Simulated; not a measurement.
Values are calculated unless marked as measured or tabulated.
Task: Md, 101 electrons, occupied as [Rn] 5f13 7s1 6f1 (not the ground configuration). Level of theory: scalar-relativistic Kohn-Sham, SCAN, spin-unpolarised, spherical densities, finite nucleus; meta-GGA in the generalised Kohn-Sham scheme; Fermi nuclear charge, rms radius 5.89 fm (estimated from 0.836 A^(1/3) + 0.57 fm) (a radial shooting solver on a logarithmic mesh with Libxc functionals). Some entries of the table are withheld. Estimate them.

orbital  occ.  eigenvalue (hartree)  <r> (bohr)
1s          2             -5378.758     0.01181
2s          2                   (1)     0.04948
2p          6             -836.0566     0.04750
3s          2             -272.2731      0.1280
3p          6             -215.2342      0.1345
3d         10                   (2)      0.1232
4s          2             -73.39841      0.2747
4p          6             -54.79713      0.2999
4d         10             -38.47494      0.3101
4f         14             -22.12422      0.2996
5s          2             -17.05951      0.5569
5p          6             -11.10076      0.6314
5d         10              -5.47394         (3)
6s          2              -2.45233       1.239
6p          6              -1.13839       1.592
5f         13              -0.39874       1.082
7s          1              -0.29367       3.459
6f          1              -0.01424       18.34

Result: 
(1) 2s eigenvalue (hartree): -1045.284
(2) 3d eigenvalue (hartree): -172.6088
(3) 5d <r> (bohr): 0.7276

Cost: the calculation behind this took 0.28 s on one thread (processor not recorded).
